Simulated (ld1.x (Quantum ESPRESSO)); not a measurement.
## Pseudopotential generation for potassium (K): ultrasoft, LDA (PZ), scalar-relativistic.

ld1.x (Quantum ESPRESSO) 7.5 input, shortened:

```
&input
   title='K', zed=19., rel=1, dft='PZ', iswitch=3,
   config='[Ar] 3d0 4s0.5 4p0'
 /
 &inputp
   pseudotype=3, tm=.true., lloc=-1, rcloc=1.60,
   nlcc=.false.
 /
6
3S  1  0   2.00   0.00  1.70  1.90  0.0
4S  2  0   0.50   0.00  1.70  1.90  0.0
3P  2  1   6.00   0.00  2.40  2.65  0.0
4P  3  1   0.00   0.00  2.40  2.65  0.0
3D  3  2   0.00   0.00  3.15  3.40  0.0
3D  3  2   0.00   0.20  3.15  3.40  0.0
 &test
   configts(1)='3s2 3p6 3d0 4s0.5 4p0'
 /
```

All-electron outer shells of the reference configuration (LDA (PZ), scalar-relativistic, ld1.x):

```csv
shell,level (eV),outermost node (bohr),outermost maximum (bohr)
2p,-282.93,–,0.26
3s,-38.06,0.48,1.07
3p,-21.70,0.45,1.15
4s,-4.43,1.58,3.78
4p,-2.46,1.85,5.04
3d,-1.66,–,2.44
```

Results:

| Item | Value |
| --- | --- |
| Configuration tests | test run stopped at test 5 of 9 (negative rho) |
| Lowest eigenvalue of the overlap operator | -4.89 (p channel); it is negative, so in a basis up to 400 Ry S is not positive definite and the file is unfit for use |

A Bessel basis up to 400 Ry misses an occupied level by 0.72 Ry, so cutoffs and ghosts were not judged. Its overlap operator is not positive definite in a basis up to 400 Ry (lowest eigenvalue p -4.89), so the file is unfit for use: the generalised eigenproblem breaks down once the basis is large enough, and its test numbers describe a broken file. The potential misses its own reference levels by up to 0.6 eV.

Generation and tests took about 2.4 s on one core of a shared server CPU.
